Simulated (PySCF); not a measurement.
## Correlation energy of Bi²⁺ (bismuth, charge +2)

[Xe] 4f14 5d10 6s1 6p1 7s1, high-spin 4P determinant (an excited configuration). Computed with PySCF 2.14 in aug-cc-pVQZ-DK3 (10s9p7d4f2g, 118 functions), with the spin-free X2C one-electron Hamiltonian (Gaussian nucleus). Frozen: [Xe] 4f14 5d10; 3 electrons correlated.

```tsv
level	correlation energy (mhartree)
CCSD	-11.98
(T)	-0.09
CCSD(T)	-12.07
```

Diagnostics: T1 = 0.017, D1 = 0.0407, largest double amplitude 0.046.

Q: Is a single reference adequate?

A: Yes, within this model without spin-orbit coupling: T1 lies below 0.03 and no double amplitude reaches 0.07.
